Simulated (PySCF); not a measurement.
Choosing a molecule for a target property.

All species are isolated and taken at one optimised geometry, non-relativistic unless stated; the electronic structure was computed with PySCF and density fitting.

Dipoles, sizes and rotational constants follow the conformer. The torsions of the flexible species, by atom-mapped SMILES:
- `[CH3:1][CH2:2][C@H:3]([CH3:4])[PH2+:5][CH3:6]`: C1–C2–C3–C4 177°, C2–C3–P5–C6 54°
- `[CH3:1][CH2:2][c:3]1[cH:4][cH:5][cH:6][cH:7][cH:8]1`: C1–C2–C3–C4 -89°
- `[CH2:1]=[CH:2][C:3]([CH:4]=[CH2:5])=[N:6][NH2:7]`: C1–C2–C3–C4 -138°, C2–C3–C4–C5 8°, H–N7–N6–C3 19°, H–N7–N6–C3 158°
- `[CH3:1][O:2][C:3](=[O:4])[CH:5]1[CH2:6][CH2:7]1`: C1–O2–C3–O4 0°, O2–C3–C5–C6 -146°
- `[OH:1][CH2:2][C:3]([Cl:4])([Cl:5])[Cl:6]`: O1–C2–C3–Cl4 60°, H–O1–C2–C3 -59°
- `[CH3:1][C@H:2]([F:3])[SiH2:4][SiH2:5][SiH3:6]`: C1–C2–Si4–Si5 78°, C2–Si4–Si5–Si6 -26°

The conformers of `C=C[C@@H]1C=NNC1` aren't listed.

(1) Wanted: smallest rotational constant below 1 GHz (GFN2-xTB) and lowest singlet excitation below 5 eV (TDDFT wB97X-D/def2-SVPD), at GFN2-xTB geometries. Which candidate meets both?
A. `CC[C@H](C)[PH2+]C`
B. `P#Cc1ccsc1`
C. `C=CC(C=C)=NN`
D. `CCc1ccccc1`

(2) Wanted: static isotropic polarisability below 80 au (wB97X-D/def2-SVPD) and dipole moment above 1.6 D (wB97X-D/def2-SVPD), at GFN2-xTB geometries. Which candidate meets both?
A. `OCC(Cl)(Cl)Cl`
B. `C=CC(C=C)=NN`
C. `CCc1ccccc1`
D. `P#Cc1ccsc1`
E. `COC(=O)C1CC1`

(3) Wanted: lowest triplet excitation (Tamm–Dancoff) above 7 eV (TDA wB97X-D/def2-SVPD) and HOMO energy below -8.5 eV (wB97X-D/def2-SVPD), at GFN2-xTB geometries. Which candidate meets both?
A. `C=C[C@@H]1C=NNC1`
B. `CCc1ccccc1`
C. `[C@H]([SiH2][SiH2][SiH3])(F)C`
D. `C(C=C)(C=C)=NN`
E. `c1(cscc1)C#P`
F. `CC[C@H](C)[PH2+]C`

(4) Wanted: electronic spatial extent ⟨r²⟩ about the centre of nuclear charge above 1100 bohr² (wB97X-D/def2-SVPD) and HOMO–LUMO gap below 10.7 eV (wB97X-D/def2-SVPD), at GFN2-xTB geometries. Which candidate meets both?
A. `CCc1ccccc1`
B. `OCC(Cl)(Cl)Cl`
C. `C[C@H](F)[SiH2][SiH2][SiH3]`
D. `C=CC(C=C)=NN`
E. `P#CC1=CSC=C1`
F. `COC(=O)C1CC1`
G. `CC[C@H](C)[PH2+]C`

Results:

(1) B. Computed values:
| species | smallest rotational constant | lowest singlet excitation |
| --- | --- | --- |
| P#Cc1ccsc1 | 0.798 GHz | 3.83 eV |
| CCc1ccccc1 | 1.243 GHz | 5.50 eV |
| C=CC(C=C)=NN | 1.454 GHz | 4.66 eV |
| CC[C@H](C)[PH2+]C | 1.631 GHz | 8.88 eV |

(2) E. Computed values:
```csv
species,static isotropic polarisability,dipole moment
COC(=O)C1CC1,64.8 au,1.73 D
OCC(Cl)(Cl)Cl,70.8 au,1.29 D
C=CC(C=C)=NN,84.2 au,2.09 D
CCc1ccccc1,91.0 au,0.41 D
P#Cc1ccsc1,106.3 au,1.46 D
```

(3) F. Computed values:
```csv
species,lowest triplet excitation (Tamm–Dancoff),HOMO energy
c1(cscc1)C#P,2.69 eV,-8.32 eV
C(C=C)(C=C)=NN,2.92 eV,-7.87 eV
C=C[C@@H]1C=NNC1,3.73 eV,-8.00 eV
CCc1ccccc1,4.27 eV,-8.74 eV
[C@H]([SiH2][SiH2][SiH3])(F)C,5.93 eV,-9.95 eV
CC[C@H](C)[PH2+]C,8.47 eV,-15.67 eV
```

(4) E. Computed values:
```
                    species  electronic spatial extent ⟨r²⟩ about the centre of nuclear charge  HOMO–LUMO gap
               C=CC(C=C)=NN                                                          831 bohr²        8.56 eV
               COC(=O)C1CC1                                                          845 bohr²       12.09 eV
          CC[C@H](C)[PH2+]C                                                          870 bohr²       13.20 eV
              OCC(Cl)(Cl)Cl                                                          970 bohr²       11.57 eV
                 CCc1ccccc1                                                         1019 bohr²       10.34 eV
               P#CC1=CSC=C1                                                         1269 bohr²        8.11 eV
C[C@H](F)[SiH2][SiH2][SiH3]                                                         1384 bohr²       11.00 eV
```

Cost: 8 timed runs behind this (TDDFT wB97X-D/def2-SVPD; inputs of 9 to 20 atoms) took 21 s to 2.4 min of wall time each (median 47 s), on one thread of various Arm Neoverse and Intel Xeon processors (where recorded). Some hosts were shared, so the times are rough.
